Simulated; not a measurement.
Reactions of B$_{2}$BrH$_{3}$, SMILES `BBBr`.

Calculated with an electronic-structure code (gas phase, PBE0-D4/def2-TZVP geometries, no zero-point term in ΔE). CCSD(T)/CBS is the MP2 limit (def2-TZVPP, def2-QZVPP) plus CCSD(T) − MP2 in def2-TZVPP, frozen cores. This one scheme is used for every species. def2 core potentials past Kr. For Br, Ga, I, Se outer-core shells are correlated without core-valence functions, which leaves a few kJ/mol of doubt a bond. Scalar relativity is left out up to krypton. Each species was taken in one conformer, which may not be the lowest.

Problem. Order these by ΔE at CCSD(T)/CBS, lowest first. (Best estimate.)
A. `BBBr` + HBr → `BrBBr` + BH₃
B. `BBBr` + `C[SiH](Cl)S[SiH2]Cl` → `Cl[SiH2]BBr` + `BS[SiH](C)Cl`
C. `BBBr` + `C[SiH](O)F` → `BBO[SiH](C)F` + HBr
D. `BBBr` + `O=C[SeH]` → `B[Se]C=O` + `BBr`
E. `BBBr` + `O[SiH2][SiH3]` → `B[SiH2][SiH2]O` + `BBr`
F. `BBBr` + NH₃ → `NBBr` + BH₃
G. `BBBr` + `FCBI` → `BBCBI` + `FBr`
H. `BBBr` + `C[N](C)[GaH][Br]` → `C[N](C)[GaH][BH]Br` + `BBr`

Solution. F (-1.43 eV), D (-1.05 eV), A (-0.84 eV), C (-0.31 eV), B (-0.14 eV), E (+0.08 eV), H (+0.56 eV), G (+2.17 eV).

Largest T1 diagnostic: 0.016, for `B[Se]C=O`.

Wall times of runs on species here: PBE0-D4/def2-TZVP vibrational analysis (19 runs), 3.5 s to 3.8 min each. They ran on 2 to 4 threads of various AMD EPYC, Arm Neoverse and Intel Xeon processors (where recorded), plus one NVIDIA H100 GPU for one of the runs. Some shared hosts and GPUs; development build.
